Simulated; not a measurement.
Correlation energies from several functionals, in hartree. Species: Bi3+ [Hg]; Og [Rn] 5f14 6d10 7s2 7p6; Sr2+ [Kr]; Au [Xe] 4f14 5d10 6s1. All-electron calculation, non-relativistic Kohn-Sham, PBE, spin-polarised, spherical densities, point nucleus. Program: a radial shooting solver on a logarithmic mesh with Libxc functionals. Every spin shell is full or empty, so the densities are truly spherical. Functionals are evaluated on that one density, not self-consistently.

| functional | Bi3+ | Og | Sr2+ | Au |
|---|---|---|---|---|
| PW92 | -8.5235 | -12.886 | -3.3794 | -8.2048 |
| Chachiyo | -8.4332 | -12.761 | -3.3321 | -8.1138 |
| PBE | -5.0126 | -7.8584 | -1.8158 | -4.8333 |
| PBEsol | -5.6067 | -8.7232 | -2.0723 | -5.4097 |
| LYP | -4.4178 | -6.5808 | -1.7931 | -4.2840 |
| AM05 | -8.0394 | -12.236 | -3.1271 | -7.7298 |
| TPSS | -5.0110 | -7.8527 | -1.8192 | -4.8301 |
| revTPSS | -5.0505 | -7.9072 | -1.8446 | -4.8715 |
| SCAN | -5.0389 | -7.9069 | -1.8053 | -4.8744 |
| r2SCAN | -5.0548 | -7.9113 | -1.8209 | -4.8883 |
| B95 | -6.2499 | -9.8547 | -2.1996 | -5.9813 |

Time and hardware: 4 timed runs behind this needed 0.27 to 0.54 s of wall time each, on one thread (processor not recorded).
